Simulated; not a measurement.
Fm2+, 98 electrons, occupied as [Rn] 5f12 (the NIST ground configuration). Calculated with a radial shooting solver on a logarithmic mesh with Libxc functionals: Dirac Kohn-Sham, LDA (Slater exchange, Perdew-Wang correlation), spin-unpolarised, spherical densities, finite nucleus; open shells fill j = l - 1/2 first; Fermi nuclear charge, rms radius 5.89 fm (estimated from 0.836 A^(1/3) + 0.57 fm).

Normalised radial functions P(r) = r R(r) (large component), r in bohr:

| r | 6s1/2 | 6p1/2 | 5f5/2 |
|---|---|---|---|
| 0.00091 | 0.0846 | 0.0166 | 0.0000 |
| 0.001051 | 0.0917 | 0.0187 | 0.0000 |
| 0.001214 | 0.0990 | 0.0212 | 0.0000 |
| 0.001413 | 0.1070 | 0.0242 | 0.0000 |
| 0.001632 | 0.1146 | 0.0274 | 0.0000 |
| 0.0019 | 0.1226 | 0.0314 | 0.0000 |
| 0.002194 | 0.1297 | 0.0358 | 0.0000 |
| 0.002554 | 0.1366 | 0.0411 | 0.0000 |
| 0.00295 | 0.1421 | 0.0470 | 0.0000 |
| 0.003406 | 0.1462 | 0.0537 | 0.0000 |
| 0.003966 | 0.1484 | 0.0619 | 0.0000 |
| 0.00458 | 0.1478 | 0.0709 | 0.0000 |
| 0.005332 | 0.1437 | 0.0817 | 0.0000 |
| 0.006158 | 0.1355 | 0.0932 | 0.0001 |
| 0.007111 | 0.1225 | 0.1061 | 0.0001 |
| 0.008279 | 0.1028 | 0.1209 | 0.0001 |
| 0.009561 | 0.0777 | 0.1358 | 0.0002 |
| 0.01113 | 0.0444 | 0.1520 | 0.0004 |
| 0.01285 | 0.0065 | 0.1668 | 0.0007 |
| 0.01485 | -0.0365 | 0.1800 | 0.0011 |
| 0.01728 | -0.0853 | 0.1904 | 0.0018 |
| 0.01996 | -0.1314 | 0.1946 | 0.0029 |
| 0.02324 | -0.1748 | 0.1903 | 0.0048 |
| 0.02683 | -0.2050 | 0.1751 | 0.0076 |
| 0.03124 | -0.2180 | 0.1443 | 0.0123 |
| 0.03608 | -0.2056 | 0.0994 | 0.0192 |
| 0.04167 | -0.1643 | 0.0391 | 0.0296 |
| 0.04851 | -0.0883 | -0.0384 | 0.0457 |
| 0.05602 | 0.0095 | -0.1179 | 0.0679 |
| 0.06521 | 0.1258 | -0.1962 | 0.1006 |
| 0.07531 | 0.2270 | -0.2496 | 0.1423 |
| 0.08698 | 0.2930 | -0.2662 | 0.1958 |
| 0.1013 | 0.2965 | -0.2290 | 0.2648 |
| 0.1169 | 0.2205 | -0.1363 | 0.3393 |
| 0.1361 | 0.0611 | 0.0115 | 0.4207 |
| 0.1572 | -0.1330 | 0.1706 | 0.4896 |
| 0.183 | -0.3215 | 0.3112 | 0.5376 |
| 0.2114 | -0.4160 | 0.3696 | 0.5424 |
| 0.2441 | -0.3766 | 0.3199 | 0.4919 |
| 0.2842 | -0.1785 | 0.1457 | 0.3676 |
| 0.3282 | 0.1097 | -0.0973 | 0.1825 |
| 0.3821 | 0.4139 | -0.3560 | -0.0703 |
| 0.4413 | 0.5856 | -0.5136 | -0.3381 |
| 0.5096 | 0.5596 | -0.5169 | -0.5990 |
| 0.5933 | 0.3019 | -0.3303 | -0.8279 |
| 0.6852 | -0.0948 | -0.0125 | -0.9717 |
| 0.7977 | -0.5466 | 0.3802 | -1.0329 |
| 0.9212 | -0.8848 | 0.7100 | -1.0101 |
| 1.064 | -1.0612 | 0.9274 | -0.9262 |
| 1.239 | -1.0580 | 1.0038 | -0.7966 |
| 1.43 | -0.9159 | 0.9438 | -0.6577 |
| 1.665 | -0.6905 | 0.7849 | -0.5131 |
| 1.923 | -0.4696 | 0.5942 | -0.3891 |
| 2.239 | -0.2753 | 0.3972 | -0.2778 |
| 2.586 | -0.1459 | 0.2433 | -0.1925 |
| 2.986 | -0.0674 | 0.1327 | -0.1263 |
| 3.476 | -0.0252 | 0.0608 | -0.0755 |
| 4.015 | -0.0083 | 0.0250 | -0.0428 |
| 4.674 | -0.0020 | 0.0081 | -0.0213 |
| 5.397 | -0.0004 | 0.0023 | -0.0098 |

6s1/2: eigenvalue -74.493 eV, 5 radial nodes at r = 0.0132, 0.0553, 0.143, 0.312, 0.664 bohr, <r> = 1.26 bohr, 90 % of the charge inside 1.79 bohr. 6p1/2: eigenvalue -51.414 eV, 4 radial nodes at r = 0.0451, 0.135, 0.311, 0.689 bohr, <r> = 1.40 bohr, 90 % of the charge inside 2.02 bohr. 5f5/2: eigenvalue -20.768 eV, 1 radial node at r = 0.367 bohr, <r> = 1.09 bohr, 90 % of the charge inside 1.76 bohr.

Time and hardware: the calculation behind this took 0.26 s on one thread (processor not recorded).
